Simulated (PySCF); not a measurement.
Order these species by their calculated properties.

Each SMILES stands for a single optimised conformer of the isolated species, non-relativistic unless stated. Electronic properties by PySCF.

Dipoles, sizes and rotational constants follow the conformer. The torsions of the flexible species, by atom-mapped SMILES:
- `[SiH3:1][O:2][SiH2:3][CH:4]1[CH2:5][CH2:6][CH2:7]1`: Si1–O2–Si3–C4 -4°, O2–Si3–C4–C5 171°
- `[CH2:1]=[N:2][Si@@H:3]([NH2:4])[CH2:5][SiH2:6][SiH3:7]`: C1–N2–Si3–N4 120°, N2–Si3–C5–Si6 73°, Si3–C5–Si6–Si7 -70°, H–N4–Si3–N2 154°, H–N4–Si3–N2 17°
- `[NH2:1][CH:2]1[CH2:3][CH2:4]1`: H–N1–C2–C3 35°, H–N1–C2–C3 155°
- `[CH2:1]=[N:2][CH2:3][CH3:4]`: C1–N2–C3–C4 -122°
- `[CH3:1][C:2]([CH3:3])([CH:4]=[O:5])[SiH2:6][SiH3:7]`: C1–C2–C4–O5 -56°, C1–C2–Si6–Si7 68°

(1) Rank by dipole moment, lowest first (PBE0/def2-SVPD at GFN2-xTB geometries).
A. `C=N[Si@@H](N)C[SiH2][SiH3]`
B. `NC1CC1`
C. `[SiH3]O[SiH2]C1CCC1`
D. `C=NCC`

(2) Rank by lowest singlet excitation, highest first (TDDFT PBE0/def2-SVPD at GFN2-xTB geometries).
A. `NC1CC1`
B. `C=NCC`
C. `[SiH3]O[SiH2]C1CCC1`
D. `C=N[Si@@H](N)C[SiH2][SiH3]`

(3) Give the two extremes of that set as wavelengths.

(4) Rank by HOMO energy, highest first (PBE0/def2-SVPD at GFN2-xTB geometries).
A. `NC1CC1`
B. `C=N[Si@@H](N)C[SiH2][SiH3]`
C. `[SiH3]O[SiH2]C1CCC1`
D. `C=NCC`
E. `CN1[SiH2]C([SiH3])[SiH2]1`

(5) Give the two extremes of that set in hartree.

(6) Rank by smallest rotational constant, highest first (GFN2-xTB).
A. `CN1[SiH2]C([SiH3])[SiH2]1`
B. `NC1CC1`
C. `[SiH3]O[SiH2]C1CCC1`
D. `CC(C)(C=O)[SiH2][SiH3]`
E. `C=N[Si@@H](N)C[SiH2][SiH3]`
F. `N(CC)=C`

(7) Give the two extremes of that set in cm⁻¹.

(8) Rank by electronic spatial extent ⟨r²⟩ about the centre of nuclear charge, lowest first (PBE0/def2-SVPD at GFN2-xTB geometries).
A. `[SiH3]O[SiH2]C1CCC1`
B. `C=NCC`
C. `C=N[Si@@H](N)C[SiH2][SiH3]`
D. `CN1[SiH2]C([SiH3])[SiH2]1`
E. `NC1CC1`

(9) Rank by HOMO–LUMO gap, lowest first (PBE0/def2-SVPD at GFN2-xTB geometries).
A. `[SiH3]O[SiH2]C1CCC1`
B. `C=NCC`
C. `NC1CC1`
D. `N[Si@@H](C[SiH2][SiH3])N=C`

(10) Give the two extremes of that set in kcal/mol.

Results:

(1) A (0.64 D), C (1.01 D), B (1.18 D), D (1.39 D).

(2) C (6.58 eV), A (6.02 eV), B (4.90 eV), D (4.04 eV).

(3) `C=N[Si@@H](N)C[SiH2][SiH3]`: 307 nm; `[SiH3]O[SiH2]C1CCC1`: 188 nm.

(4) A (-6.45 eV), E (-6.78 eV), B (-7.06 eV), D (-7.21 eV), C (-7.67 eV).

(5) `[SiH3]O[SiH2]C1CCC1`: -0.282 Eh; `NC1CC1`: -0.237 Eh.

(6) B (5.813 GHz), F (4.483 GHz), D (1.111 GHz), A (1.006 GHz), C (0.769 GHz), E (0.665 GHz).

(7) `C=N[Si@@H](N)C[SiH2][SiH3]`: 0.0222 cm⁻¹; `NC1CC1`: 0.1939 cm⁻¹.

(8) E (277 bohr²), B (332 bohr²), D (1267 bohr²), A (1555 bohr²), C (1763 bohr²).

(9) D (6.08 eV), B (6.95 eV), C (7.36 eV), A (7.72 eV).

(10) `C=N[Si@@H](N)C[SiH2][SiH3]`: 140 kcal/mol; `[SiH3]O[SiH2]C1CCC1`: 178 kcal/mol.

Cost: 6 timed runs behind this (inputs of 11 to 19 atoms) took 8 s to 2.8 min of wall time each (median 70 s), on one thread of various Arm Neoverse and Intel Xeon processors (where recorded). Some hosts were shared, so the times are rough.
